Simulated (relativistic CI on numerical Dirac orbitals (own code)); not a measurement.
Computed by Dirac-Coulomb-Breit CI, orbitals from a KLI potential per configuration, a model potential for QED, unscaled Slater integrals (own radial code, finite nucleus).

The strongest absorption lines from the ground level of an ion, among the configurations computed and to levels below about 1350 eV (vacuum wavelength in nm, gf): 1.5621 (0.003), 1.5806 (0.013), 1.6100 (0.0029), 2.0069 (0.8), 2.0111 (1.4), 2.0702 (0.0069), 2.0979 (0.6), 2.1974 (0.16).

Q: Which ion is it?
A. Ra⁶⁷⁺
B. Ra⁶⁵⁺
C. Cf⁷⁵⁺
D. Pt⁵⁵⁺

A: B. Ra⁶⁵⁺ has 23 electrons and the ground level 3s2 3p6 3d5 2D_5/2; the strongest line goes to 3s2 3p5 3d6 2D°_5/2. The pattern of lines fixes the number of electrons, and along that sequence the line energies rise steadily with the charge (about as its square where n changes within one kind of shell, about linearly where n is kept but much faster in heavy ions where fine structure, which grows about as Z⁴, sets the gap, and irregularly where shells cross), which fixes Z. Configurations outside the model, such as inner-shell arrays, can give stronger lines. At this charge energies of transitions that change n are usually good to better than 1 %, and those within a shell (Δn = 0) to a few per cent.

LS names give the leading component of a level, which can be under half, so a name can repeat, a term be missing and a line seem to break the LS rules.

The calculation behind this took 2.5 s on one thread (processor not recorded).
